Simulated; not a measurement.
input.yaml

```yaml
crystal:
  periodic: [false, false, false]
  atoms:
    - { symbol: "N", position_ang: [-0.897301, 1.450524, 0.296284] }
    - { symbol: C, position_ang: [0.094216, 0.703668, 0.604304] }
    - { symbol: Al, position_ang: [0.500633, -0.997225, -0.317229] }
    - { symbol: F, position_ang: [-0.598491, -1.329249, -1.528682] }
    - { symbol: H, position_ang: [-1.434186, 1.042046, -0.481128] }
    - { symbol: H, position_ang: [0.721465, 1.081055, 1.437532] }
    - { symbol: H, position_ang: [1.674865, -2.018919, -0.056881] }
basis:
  gaussian: { orbitals: def2-SVP }
hamiltonian:
  xc: pbe0
neb:
  order_check: false
  images: 5
  f_tol: 0.05
  max_iterations: 60
  optimiser: fire
  climbing: immediate
  final_atoms:
    - { symbol: "N", position_ang: [-0.89657648, 1.46221371, 0.27819692] }
    - { symbol: C, position_ang: [0.07705152, 0.69837055, 0.60267104] }
    - { symbol: Al, position_ang: [0.43498902, -0.98608469, -0.35936864] }
    - { symbol: F, position_ang: [1.69268049, -1.99227758, 0.0605506] }
    - { symbol: H, position_ang: [-1.42513403, 1.07326876, -0.51715376] }
    - { symbol: H, position_ang: [0.69006556, 1.05610707, 1.45286188] }
    - { symbol: H, position_ang: [-0.51187508, -1.37969783, -1.56355804] }
  initial_path:
    images:
      - { positions_ang: [[-0.897301, 1.450524, 0.296284], [0.094216, 0.703668, 0.604304], [0.500633, -0.997225, -0.317229], [-0.598491, -1.329249, -1.528682], [-1.434186, 1.042046, -0.481128], [0.721465, 1.081055, 1.437532], [1.674865, -2.018919, -0.056881]] }
      - { positions_ang: [[-0.91196894, 1.37649918, 0.41582255], [0.12167628, 0.74588732, 0.5342156], [0.48058575, -0.97306428, -0.36896366], [-0.21658839, -1.2553232, -1.74796649], [-1.57035395, 0.92424357, -0.17643807], [0.82568698, 1.20737755, 1.17074532], [1.33216327, -2.09372012, 0.12678475]] }
      - { positions_ang: [[-0.92663688, 1.30247435, 0.53536109], [0.14913657, 0.78810663, 0.4641272], [0.4605385, -0.94890356, -0.42069832], [0.16531422, -1.1813974, -1.96725098], [-1.70652191, 0.80644113, 0.12825186], [0.92990895, 1.33370009, 0.90395865], [0.98946155, -2.16852125, 0.3104505]] }
      - { positions_ang: [[-0.94130481, 1.22844953, 0.65489964], [0.17659685, 0.83032595, 0.3940388], [0.44049125, -0.92474284, -0.47243298], [0.54721683, -1.10747161, -2.18653547], [-1.84268986, 0.6886387, 0.43294179], [1.03413093, 1.46002264, 0.63717197], [0.64675982, -2.24332237, 0.49411625]] }
      - { positions_ang: [[-0.92639537, 1.30637092, 0.52933207], [0.14341507, 0.78634082, 0.46358288], [0.43865717, -0.94519012, -0.43474487], [0.92903805, -1.40240693, -1.43750678], [-1.70350458, 0.81684872, 0.11624327], [0.91944247, 1.32538412, 0.90906861], [0.26054819, -1.95544752, -0.19177518]] }
      - { positions_ang: [[-0.91148592, 1.38429232, 0.4037645], [0.1102333, 0.74235569, 0.53312696], [0.4368231, -0.96563741, -0.39705675], [1.31085927, -1.69734226, -0.68847809], [-1.56431931, 0.94505874, -0.20045525], [0.80475402, 1.19074559, 1.18096524], [-0.12566345, -1.66757268, -0.87766661]] }
      - { positions_ang: [[-0.89657648, 1.46221371, 0.27819692], [0.07705152, 0.69837055, 0.60267104], [0.43498902, -0.98608469, -0.35936864], [1.69268049, -1.99227758, 0.0605506], [-1.42513403, 1.07326876, -0.51715376], [0.69006556, 1.05610707, 1.45286188], [-0.51187508, -1.37969783, -1.56355804]] }
```

Run as:

```bash
$ dft run input.yaml --threads 1 --pin off --max-ram 2048MiB --backend cpu --events-out ev --progress --plain --runs-dir out
```

Hardware: 1 thread of Intel(R) Xeon(R) Platinum 8375C CPU @ 2.90GHz (Ice Lake), on a shared host.

Problem. Roughly how long does this run take, and how much memory?

Solution. 6.8 min, with a peak of 0.15 GiB, for 48 band iterations.
